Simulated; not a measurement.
A set of 12 reactions (ligand exchange), with CCSD(T)/CBS values in kJ/mol:

| reaction | ΔE |
| --- | --- |
| `C=C[SiH2]O[SiH2]F` + `[AsH3]` → `C=C[SiH2][AsH2]` + `O[SiH2]F` | 77.5 |
| `C[SiH](Cl)[SiH2]O` + `O[SiH](O)O` → `O[SiH2]O[SiH](O)O` + `C[SiH2]Cl` | -141.4 |
| `CO[SiH2][CH](F)[InH2]` + CH₃OH → `C[O][InH2]` + `CO[SiH2]CF` | -29.0 |
| `[OH][Ge]([OH])([SiH3])[GeH3]` + `C[NH][InH2]` → `C[N]([GeH3])[InH2]` + `[OH][GeH]([OH])[SiH3]` | 20.0 |
| `[CH3][AlH][SiH2]Br` + `[NH2][AlH2]` → `[AlH2][NH][SiH2]Br` + `[CH3][AlH2]` | -56.1 |
| `C=C[SiH2]O[SiH2]F` + `N[Si](F)(Cl)Cl` → `F[SiH2]N[Si](F)(Cl)Cl` + `C=C[SiH2]O` | 59.2 |
| `[OH][GeH]` + NH₃ → `[NH2][GeH]` + H₂O | 0.9 |
| `[NH2][AlH][OH]` + HCl → `[NH2][AlH][Cl]` + H₂O | -34.8 |
| `O[SiH2]C[SiH](O)F` + NH₃ → `N[SiH](O)F` + `C[SiH2]O` | -42.5 |
| `BB[SiH3]` + `N[SiH2]O[SiH3]` → `[SiH3]N[SiH2]O[SiH3]` + `BB` | -59.0 |
| `C[SiH](C)[SnH3]` + `CCN` → `CC[NH][SnH3]` + `C[SiH2]C` | 35.2 |
| `[CH3][AlH][SnH2][SiH3]` + `FCS` → `[CH3][AlH][S]CF` + `[SiH3][SnH3]` | -65.2 |

Computed with an electronic-structure code on PBE0-D4/def2-TZVP structures; ΔE is electronic, products minus reactants. CCSD(T)/CBS is the MP2 limit (def2-TZVPP, def2-QZVPP) plus CCSD(T) − MP2 in def2-TZVPP, frozen cores. This one scheme is used for every species. Functionals use def2-TZVPP. B3LYP here is the variant with VWN-RPA as its local correlation; programs differ in this. def2 core potentials past Kr. For As, Br, Ge, In, Sn outer-core shells are correlated without core-valence functions, which leaves a few kJ/mol of doubt a bond. Scalar relativity is left out up to krypton. Each species was taken in one conformer, which may not be the lowest. Close contacts that the SMILES don't draw, and that count in the energies: In···O 2.47 Å in `CO[SiH2][CH](F)[InH2]`; Br···Al 2.67 Å in `[CH3][AlH][SiH2]Br`.

(1) Give the mean, mean absolute and largest difference (level minus CCSD(T)/CBS, kJ/mol) for: r2SCAN-D4, PBE0-D4, B3LYP-D4, ωB97X-V, B2PLYP, PBE, r2SCAN, PBE0, B3LYP, MP2/def2-TZVPP, HF/def2-QZVPP, MP2/def2-QZVPP, SCS-MP2/def2-QZVPP, HF/CBS(def2). (Best estimate.)

The largest T1 diagnostic in the set is 0.017, for `C[O][InH2]` (customary mark 0.02).

CCSD(T)/CBS is a level of theory with its own doubt, and the functionals carry their triple-zeta basis error, so these figures describe this set and don't rank the functionals.

Results:

(1) The program gave:
```tsv
level	mean	mean absolute	largest
r2SCAN-D4	2.7	5.3	10.4
PBE0-D4	5.3	8.4	18.5
B3LYP-D4	1.7	3.9	11.9
ωB97X-V	0.5	2.8	-7.2
B2PLYP	-0.9	5.1	-14.8
PBE	7.3	13.1	28.2
r2SCAN	2.5	5.7	12.1
PBE0	4.9	8.9	18.1
B3LYP	1.3	6.6	-18.6
MP2/def2-TZVPP	-3.1	3.8	-7.2
HF/def2-QZVPP	-7.8	16.6	-33.2
MP2/def2-QZVPP	-3.1	3.2	-8.0
SCS-MP2/def2-QZVPP	-4.1	6.6	-12.4
HF/CBS(def2)	-7.8	16.7	-33.5
```

Wall times of runs on species here (2 to 14 atoms): PBE0-D4/def2-TZVPP single point (45 runs), 0.2 to 16 s each on 2 to 4 threads, plus one NVIDIA H100 GPU for 8 of the runs; wB97X-V/def2-TZVPP single point (45 runs), 0.5 to 25 s each on 2 to 4 threads, plus one NVIDIA H100 GPU for 8 of the runs; CCSD(T)/def2-QZVPP single point (14 runs), 0.95 s to 6.2 min each on 2 to 3 threads, plus one NVIDIA H100 GPU for 6 of the runs; PBE0-D4/def2-TZVP vibrational analysis (34 runs), 0.8 s to 4 min each on 2 to 4 threads, plus one NVIDIA H100 GPU for 4 of the runs. They ran on various AMD EPYC, Arm Neoverse and Intel Xeon processors (where recorded). Some hosts and some GPUs were shared with other jobs. The program was a development build.
